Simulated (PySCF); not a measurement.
Caution: the highest occupied level lies above zero, a sign of self-interaction error, common for anions with this functional even in a basis with diffuse functions, as here. Caution: the restricted solution is unstable towards spin-unrestricted or complex orbitals, so a lower solution exists.

**C$_{2}$H$_{3}$BN, SMILES `[B-](C)C#N` (charge -1, multiplicity 1)**

Calculation: B3LYP-D3(BJ)/def2-TZVPD (PySCF).

```json
{
  "HOMO": "0.70 eV",
  "total_energy": "-157.6463 Ha",
  "cost": "around 30 core-seconds (rough)"
}
```

Bonded distances (Å): C1–B2 1.588, C1–H5 1.105, C1–H6 1.091, C1–H7 1.105, B2–C3 1.533, C3–N4 1.170. Angles (°): B2–C1–H5 110.2, B2–C1–H6 115.8, B2–C1–H7 109.4, H5–C1–H6 107.9, H5–C1–H7 105.4, H6–C1–H7 107.7, C1–B2–C3 112.1, B2–C3–N4 174.1.
Charge -1, spin multiplicity 1.
